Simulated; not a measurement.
Reactions of `CC[SiH2]N`.

Computed with an electronic-structure code on PBE0-D4/def2-TZVP structures; ΔE is electronic, products minus reactants. CCSD(T)/CBS adds triple-zeta CCSD(T) − MP2 to the extrapolated MP2 energy (def2 sets, frozen cores). This one scheme is used for every species. Functionals use def2-TZVPP. def2 core potentials past Kr. For Sb, Sn outer-core shells are correlated without core-valence functions, which leaves a few kJ/mol of doubt a bond. Each species was taken in one conformer, which may not be the lowest.

```csv
reaction,PBE0-D4 (kJ/mol),MP2/CBS(def2) (kJ/mol),r2SCAN-D4 (kJ/mol),CCSD(T)/CBS(def2) (kJ/mol)
`CC[SiH2]N` + `[SiH3]C[O][SnH3]` → `N[SiH2]OC[SiH3]` + `C[CH2][SnH3]`,-71,-76,-71,-74
`CC[SiH2]N` + `ClCC(Cl)Cl` → `N[SiH2]C(Cl)Cl` + `CCCCl`,-10,-9,-11,-10
`CC[SiH2]N` + `OC1(O)BC1` → `COC1(O)BC1` + `C[SiH2]N`,33,35,29,32
`CC[SiH2]N` + CH₃NH₂ → `CN[SiH2]N` + `CC`,-68,-74,-72,-71
`CC[SiH2]N` + `S[CH2][SbH2]` → `CC[SiH2][SbH2]` + `NCS`,45,67,54,61
`CC[SiH2]N` + `C=CCOCF` → `C=C[SiH](N)CC` + `COCF`,-31,-34,-32,-32
`CC[SiH2]N` + NH₃ → `NC[SiH2]N` + CH₄,32,38,31,35
`CC[SiH2]N` + `[SiH3][SiH2][O][SnH3]` → `N[SiH2][O][SnH3]` + `CC[SiH2][SiH3]`,-29,-29,-30,-29
`CC[SiH2]N` + `N[SiH](N)F` → `N[SiH2]N[SiH](N)F` + `CC`,-79,-83,-82,-82
`CC[SiH2]N` + `OB(O[SiH3])O[SiH3]` → `CC[SiH2]O[SiH3]` + `NB(O)O[SiH3]`,-37,-42,-39,-40
```

Largest T1 diagnostic: 0.014, for `[SiH3][SiH2][O][SnH3]`.

Wall times of runs on species here (4 to 17 atoms): PBE0-D4/def2-TZVPP single point (30 runs), 0.25 to 4.6 s each on 2 to 4 threads, plus one NVIDIA H100 GPU for 4 of the runs; PBE0-D4/def2-TZVP vibrational analysis (17 runs), 1.7 s to 3.3 min each on 2 to 4 threads. They ran on various AMD EPYC, Arm Neoverse and Intel Xeon processors (where recorded). Some hosts and some GPUs were shared, so the times are rough. The program was a development build.
